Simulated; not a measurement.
Results of a calculation; reference values are marked as such.
Species: Pd III. Configuration: [Kr] 4d7 5s1 (not the ground configuration).

Level of theory: scalar-relativistic Kohn-Sham, SCAN, spin-polarised, spherical densities, finite nucleus; open shells are filled with parallel spins first (spin-orbit coupling, left out, can overturn this in heavy ions); meta-GGA in the generalised Kohn-Sham scheme; Fermi nuclear charge, rms radius 4.5318 fm (a radial shooting solver on a logarithmic mesh with Libxc functionals).

Energy parts (Ry):
part                        energy
total                 -10091.11436
kinetic                10467.45088
electron-nucleus      -24287.74119
Hartree                 4016.78894
exchange-correlation    -287.61299

Orbitals (lengths in bohr, moments of r in powers of bohr; <r^-3> diverges for s and p1/2; r(90%) holds 90 % of the orbital's charge):
orbital  occ.  eigenvalue (Ry)      <r>  r(90%)  <r^-3>
1s up       1        -1781.953  0.03186  0.0571       -
1s down     1        -1781.949  0.03186  0.0571       -
2s up       1        -263.2410   0.1382   0.214       -
2s down     1        -263.1933   0.1382   0.214       -
2p up       3        -235.9876   0.1206   0.196    3504
2p down     3        -235.9483   0.1206   0.196    3505
3s up       1        -49.77404   0.3783   0.557       -
3s down     1        -49.75276   0.3783   0.557       -
3p up       3        -40.73623   0.3781   0.569   620.7
3p down     3        -40.70831   0.3781   0.569   620.1
3d up       5        -26.45890   0.3576   0.566   84.12
3d down     5        -26.41037   0.3575   0.566   84.07
4s up       1         -8.78619   0.9415    1.36       -
4s down     1         -8.55545   0.9397    1.36       -
4p up       3         -6.17244    1.027    1.51   100.2
4p down     3         -5.93377    1.025    1.51   101.1
4d up       5         -2.41209    1.327    2.07   8.681
4d down     2         -2.16234    1.326    2.07   8.764
5s up       1         -1.70390    2.473    3.56       -

The highest occupied level is 5s up at -23.183 eV. The density falls to 0.001 e/bohr^3 at r = 3.70 bohr. Summed over all electrons, <r^2> = 33.71 bohr^2, which gives a Langevin (diamagnetic) susceptibility term of -26.7 x 10^-6 cm^3/mol. The spin density at the nucleus is 28.14 e/bohr^3 (1s 0.05, 2s -1.09, 3s 1.21, 4s -2.05, 5s 30.02).

Empty levels of this run are not shown, since the potential may be unsettled where no density lies.

The run behind this took 0.21 s (wall time) on one thread (processor not recorded).
